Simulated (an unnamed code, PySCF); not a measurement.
Process, species as SMILES: C[Si](C)(O)[SiH2] → C[SiH](C)O[SiH2]
Each molecule is optimised on its own at B3LYP-D3(BJ)/def2-TZVP (unnamed code), one conformer each, not searched for the lowest. Frequencies are from the unnamed code or PySCF.

Property: isomerisation energy (enthalpy at 298 K, with B3LYP-D3(BJ) rigid-rotor harmonic-oscillator terms), in kJ/mol. Correlated levels leave the core frozen unless marked. Open shells are spin-unrestricted. No spin-orbit coupling. No relativistic terms. Basis-set limits of correlation are two-point, X^-3; Hartree-Fock from the larger set. [CCSD(T)-MP2]/basis is that difference in the basis named.

```csv
level,program,isomerisation energy (kJ/mol),minus last row
HF/cc-pV(D+d)Z,unnamed code,-109.3,-11.4
HF/cc-pV(Q+d)Z,unnamed code,-130.1,-32.2
BLYP-D3(BJ)/def2-TZVPD,unnamed code + dftd3,-96.3,1.6
BLYP-D4/def2-TZVPD,unnamed code + dftd4,-98.1,-0.2
BLYP/def2-TZVPD,unnamed code,-100.5,-2.6
r2SCAN-D3(BJ)/def2-TZVPD,unnamed code + dftd3,-94.5,3.4
B3LYP/def2-TZVPD,unnamed code,-104.6,-6.7
PBE0/def2-SVP,unnamed code,-78.0,19.9
PBE0-D4/def2-TZVP,unnamed code + dftd4,-86.2,11.7
r2SCANh/def2-TZVPD,unnamed code,-96.1,1.8
HSE06/def2-TZVPD,unnamed code,-85.1,12.8
B2GP-PLYP-D4/def2-TZVPD,unnamed code + dftd4,-107.5,-9.6
B2PLYP-D3(BJ)/def2-TZVPD,unnamed code + dftd3,-104.4,-6.5
MP2/cc-pVTZ,unnamed code,-97.8,0.1
RI-MP2/cc-pV(T+d)Z,unnamed code,-104.8,-6.9
RI-MP2/cc-pV(Q+d)Z,unnamed code,-105.7,-7.8
"RI-MP2/CBS(cc-pV(T+d)Z,cc-pV(Q+d)Z)",unnamed code,-104.2,-6.3
SCS-MP2/cc-pV(Q+d)Z,unnamed code,-111.0,-13.1
CCSD/cc-pV(D+d)Z,unnamed code,-88.7,9.2
"RI-MP2/CBS(cc-pV(T+d)Z,cc-pV(Q+d)Z)+[CCSD(T)-MP2]/cc-pV(D+d)Z",unnamed code,-97.6,0.3
"CCSD(T)/CBS(cc-pV(T+d)Z,cc-pV(Q+d)Z)",unnamed code,-97.9,0.0
```
